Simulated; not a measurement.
Results of a calculation; reference values are marked as such.
Kinetic energies: the exact non-interacting value of the Kohn-Sham orbitals and orbital-free approximations, in hartree. Species: No [Rn] 5f14 7s2; Bi3+ [Hg]. Code: a radial shooting solver on a logarithmic mesh with Libxc functionals. Model: non-relativistic Kohn-Sham, exchange-only PBE, spin-polarised, spherical densities, point nucleus. Every spin shell is full or empty, so the densities are truly spherical. Functionals are evaluated on that one density, not self-consistently.

functional           No     Bi3+
exact           32788.0  20092.6
Thomas-Fermi      31392    19177
TF + vW/9         32580    19958
APBEK             32806    20103
revAPBEK          32846    20130
LKT               37552    23248
PG1               36493    22551
DePristo-Kress    32724    20054
Ernzerhof         32640    19999

Of two timed runs behind this, the shorter needed 0.4 s of wall time and the longer 0.51 s, on one thread (processor not recorded).
